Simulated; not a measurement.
Cu(IMe)(CN) (C₆H₈CuN₃), 18 atoms. Hardware: 2 threads of AMD EPYC 7R13 on a shared host and a share (18 GiB) of an NVIDIA H100 80GB HBM3.

Correlated methods freeze 18 core orbitals.

Task: How many basis functions does each of these runs have, and roughly what does it cost? PBE0-D4/def2-TZVP, charge 0 singlet, energy and forces, from earlier orbitals; r2SCAN-D4/def2-TZVP, charge 0 triplet at the geometry of the charge 0 singlet, energy, from earlier orbitals; r2SCAN-D4/def2-TZVP, charge 0 singlet, energy, from earlier orbitals; CCSD(T)/def2-TZVPP, charge 0 singlet, energy, from earlier orbitals; MP2/def2-TZVP, charge 0 singlet, energy, from earlier orbitals; PBE0-D4/def2-TZVP, charge -1 doublet at the geometry of the charge 0 singlet, energy; PBE-D4/def2-SVP, charge 0 singlet, relaxation, 5 steps; PBE-D4/def2-TZVP, charge 0 singlet, energy, from earlier orbitals; PBE-D4/def2-TZVP, charge 1 doublet at the geometry of the charge 0 singlet, energy, from earlier orbitals; PBE-D4/def2-TZVP, charge -1 doublet at the geometry of the charge 0 singlet, energy, from earlier orbitals; PBE0-D4/def2-TZVP, charge 0 triplet at the geometry of the charge 0 singlet, energy; RPA@PBE/def2-TZVP, charge 0 singlet, energy, from earlier orbitals.

Result: Other jobs shared the machine, so times can vary by a factor of up to 3.

```
                                                                                                         run  functions  fitting or Cholesky vectors  wall time  peak host memory (GiB)
                                              MP2/def2-TZVP, charge 0 singlet, energy, from earlier orbitals        372                         2664      5.5 s                    0.87
                                          RPA@PBE/def2-TZVP, charge 0 singlet, energy, from earlier orbitals        372                         2664      6.5 s                     1.8
                                        r2SCAN-D4/def2-TZVP, charge 0 singlet, energy, from earlier orbitals        372                         2350      6.5 s                    0.92
                                           PBE-D4/def2-TZVP, charge 0 singlet, energy, from earlier orbitals        372                         2350      8.5 s                    0.89
                               PBE0-D4/def2-TZVP, charge 0 singlet, energy and forces, from earlier orbitals        372                         2439      8.5 s                       1
r2SCAN-D4/def2-TZVP, charge 0 triplet at the geometry of the charge 0 singlet, energy, from earlier orbitals        372                         2350      9.5 s                     1.2
   PBE-D4/def2-TZVP, charge 1 doublet at the geometry of the charge 0 singlet, energy, from earlier orbitals        372                         2350       14 s                       1
  PBE-D4/def2-TZVP, charge -1 doublet at the geometry of the charge 0 singlet, energy, from earlier orbitals        372                         2350       14 s                     1.1
                                                      PBE-D4/def2-SVP, charge 0 singlet, relaxation, 5 steps        197                         2312       16 s                    0.85
                        PBE0-D4/def2-TZVP, charge -1 doublet at the geometry of the charge 0 singlet, energy        372                         2439       17 s                       1
                         PBE0-D4/def2-TZVP, charge 0 triplet at the geometry of the charge 0 singlet, energy        372                         2439       21 s                     1.1
                                         CCSD(T)/def2-TZVPP, charge 0 singlet, energy, from earlier orbitals        455                         2833       83 s                     2.2
```
